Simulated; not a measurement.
Consider the redistribution: `C[SiH2][SiH](C)F` + `O[SiH2][SiH2]CCl` → `C[SiH2][SiH](C)Cl` + `O[SiH2][SiH2]CF`.

Computed with an electronic-structure code on PBE0-D4/def2-TZVP structures; ΔE is electronic, products minus reactants. CCSD(T)/CBS adds triple-zeta CCSD(T) − MP2 to the extrapolated MP2 energy (def2 sets, frozen cores). DFT in def2-TZVPP. One conformer a species, not always the lowest.

`C[SiH2][SiH](C)F`:

```xyz
14

C     1.681   -1.250   -1.476
Si    0.033   -0.431   -1.111
Si   -0.088    0.359    1.095
C    -1.661    1.282    1.464
F     1.160    1.351    1.346
H     2.501   -0.544   -1.323
H     1.842   -2.105   -0.816
H     1.720   -1.603   -2.508
H    -1.085   -1.401   -1.306
H    -0.203    0.705   -2.049
H     0.073   -0.766    2.062
H    -1.659    1.659    2.490
H    -1.792    2.128    0.785
H    -2.521    0.617    1.347
```

`O[SiH2][SiH2]CCl`:

Cartesian coordinates in Å:
```
O -1.148 1.913 1.811
Si -0.868 1.251 0.320
Si 0.399 -0.726 0.459
C 1.153 -1.113 -1.232
Cl -0.149 -1.127 -2.459
H -1.742 1.446 2.400
H -2.147 0.988 -0.396
H -0.092 2.273 -0.429
H -0.436 -1.886 0.880
H 1.513 -0.579 1.441
H 1.874 -0.354 -1.534
H 1.642 -2.086 -1.262
```

`C[SiH2][SiH](C)Cl`:

Cartesian coordinates in Å:
```
C -2.420 0.655 0.419
Si -1.087 -0.357 -0.422
Si 1.045 0.394 0.185
C 2.435 -0.696 -0.411
Cl 1.087 0.446 2.263
H -2.298 0.616 1.504
H -3.413 0.275 0.170
H -2.366 1.701 0.109
H -1.219 -0.280 -1.906
H -1.194 -1.794 -0.038
H 1.271 1.796 -0.262
H 2.455 -0.713 -1.504
H 2.305 -1.720 -0.053
H 3.398 -0.323 -0.054
```

`O[SiH2][SiH2]CF`:

Z-matrix (Å, degrees):
```
Si
Si 1 2.351
O 1 1.655 2 112.0
H 1 1.490 2 109.3 3 123.8
H 1 1.485 2 109.8 3 -116.9
C 2 1.903 1 110.7 3 176.8
H 2 1.491 1 110.7 3 -62.0
H 2 1.491 1 111.0 3 58.0
H 3 0.958 1 117.5 2 65.4
F 6 1.392 2 110.2 1 53.8
H 6 1.095 2 111.5 1 173.8
H 6 1.095 2 111.0 1 -66.0
```

```csv
level,ΔE (kJ/mol)
PBE-D4,57.0
ωB97X-V,62.0
SCS-MP2/def2-TZVPP,71.9
MP2/def2-QZVPP,75.0
```

**Question.** What does CCSD(T)/CBS give? (Estimate.)

**Answer.** The program gave: +70.7 kJ/mol. The listed levels differ from it by -13.7, -8.7, 1.2, 4.3 kJ/mol.

Largest T1 diagnostic among the species: 0.012.

In def2-TZVPP, CCSD(T) changes the Hartree–Fock value by +4.4 kJ/mol (the triples alone add +0.1 kJ/mol) and MP2 changes it by +8.9 kJ/mol.

CCSD(T)/CBS has its own doubt, a few kJ/mol and more with outer-core shells, so smaller differences from it don't rank the levels.

Wall-clock times of runs on species here (12 to 14 atoms): PBE-D4/def2-TZVPP single point (4 runs), 1.6 to 3.3 s each on 2 to 4 threads, plus one NVIDIA H100 GPU for one of the runs; wB97X-V/def2-TZVPP single point (4 runs), 2.1 to 11 s each on 2 to 4 threads, plus one NVIDIA H100 GPU for one of the runs; PBE0-D4/def2-TZVP relaxation (4 runs), 13 to 54 s each on 2 to 4 threads, plus one NVIDIA H100 GPU for one of the runs; CCSD(T)/def2-TZVPP single point (4 runs), 4.2 s to 4.5 min each on 2 to 4 threads, plus one NVIDIA H100 GPU for one of the runs. They ran on various AMD EPYC and Arm Neoverse processors. The hosts and some GPUs were shared, and the program was a development build.
